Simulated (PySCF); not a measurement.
## Assigning NMR signals

Molfile (atoms numbered from 1):
```
C2H10OSi4
     RDKit          3D

 17 16  0  0  0  0  0  0  0  0999 V2000
   -0.9386    2.7120    0.9542 C   0  0  0  0  0  0  0  0  0  0  0  0
   -1.0694    1.5171    0.9969 C   0  0  0  0  0  0  0  0  0  0  0  0
   -1.2759   -0.3314    1.0266 Si  0  0  1  0  0  4  0  0  0  0  0  0
   -2.7132   -1.0746   -0.6142 Si  0  0  0  0  0  4  0  0  0  0  0  0
    0.1930   -0.9887    0.7714 O   0  0  0  0  0  0  0  0  0  0  0  0
    1.6140   -1.2412    0.0259 Si  0  0  0  0  0  4  0  0  0  0  0  0
    2.8467    0.6975    0.1033 Si  0  0  0  0  0  4  0  0  0  0  0  0
   -0.8250    3.7583    0.9250 H   0  0  0  0  0  0  0  0  0  0  0  0
   -1.5413   -0.6879    2.4276 H   0  0  0  0  0  0  0  0  0  0  0  0
   -2.9339   -2.5259   -0.5687 H   0  0  0  0  0  0  0  0  0  0  0  0
   -4.0283   -0.4429   -0.4565 H   0  0  0  0  0  0  0  0  0  0  0  0
   -2.2617   -0.7772   -1.9799 H   0  0  0  0  0  0  0  0  0  0  0  0
    1.2694   -1.7027   -1.3289 H   0  0  0  0  0  0  0  0  0  0  0  0
    2.1494   -2.3938    0.7595 H   0  0  0  0  0  0  0  0  0  0  0  0
    2.1624    1.8664   -0.4638 H   0  0  0  0  0  0  0  0  0  0  0  0
    4.0919    0.5372   -0.6599 H   0  0  0  0  0  0  0  0  0  0  0  0
    3.2535    1.0899    1.4581 H   0  0  0  0  0  0  0  0  0  0  0  0
  1  2  3  0
  2  3  1  0
  3  4  1  0
  3  5  1  0
  5  6  1  0
  6  7  1  0
  1  8  1  0
  3  9  1  1
  4 10  1  0
  4 11  1  0
  4 12  1  0
  6 13  1  0
  6 14  1  0
  7 15  1  0
  7 16  1  0
  7 17  1  0
M  END
```

PySCF 2.14 calculation with coordinates at the GFN2-xTB level and NMR shieldings at PBE0/pcSseg-1/GIAO; a single conformation, averaged over atoms made equivalent by symmetry, fast rotation or ring inversion, relativity neglected, no solvent.

δ = σ(ref) − σ, references computed at the same level: 13C (186.93 ppm) and 1H (31.72 ppm) against TMS.

Problem. Assign these signals to the numbered atoms. 13C{1H} NMR (computed): δ 106.2 (CH), 91.9 (C).

Solution. 
106.2 → C1, terminal alkyne carbon
91.9 → C2, alkyne carbon: sp carbons lie upfield of alkene carbons because the cylindrical π system leaves one tensor component strongly shielded

Problem. Assign these signals to the numbered atoms. 1H NMR (600 MHz, computed): δ 5.69 (m, 1H), 5.65 (m, 1H), 5.64 (m, 1H), 3.55 (m, 3H), 3.46 (d, 3H), 2.26 (d, 1H).

Solution. 
| δ (ppm) | atoms | environment | reason |
| --- | --- | --- | --- |
| 5.69 | H13 | hydrogen on a silicon bonded to O, Si | – |
| 5.65 | H9 | hydrogen on a silicon bonded to C, O, Si | – |
| 5.64 | H14 | hydrogen on a silicon bonded to O, Si | – |
| 3.55 | H15/H16/H17 | hydrogen on a silicon bonded to Si | – |
| 3.46 | H10/H11/H12 | hydrogen on a silicon bonded to Si | – |
| 2.26 | H8 | hydrogen on a terminal alkyne carbon | it lies on the axis of the triple bond, in its shielding cone |

H13 and H9; H9 and H14; H15/H16/H17 and H10/H11/H12 lie closer than the usual error of such a calculation, so a measured spectrum could show them in the other order.

Shifts are as computed. Against solution values, carbons near 30 ppm lie about +3 ppm off and those near 130 ppm about +5 ppm. Of 1309 compounds with measured shifts, 239 miss one by over three times the rms of a fit or turn the order of signals round; such compounds aren't used in these exercises. No couplings were computed; multiplicities are counted from neighbouring protons, with m where these are inequivalent, close in shift, in a saturated or five-membered ring or joined by F or P, and br s for small geminal =CH2 splittings.

Run time: the PBE0/pcSseg-1 NMR shielding run behind this (17 atoms in its input) took 36 s of wall time on one thread of Arm Neoverse V1, with a peak memory of 0.92 GiB. The host was shared with other jobs, which can slow a run.
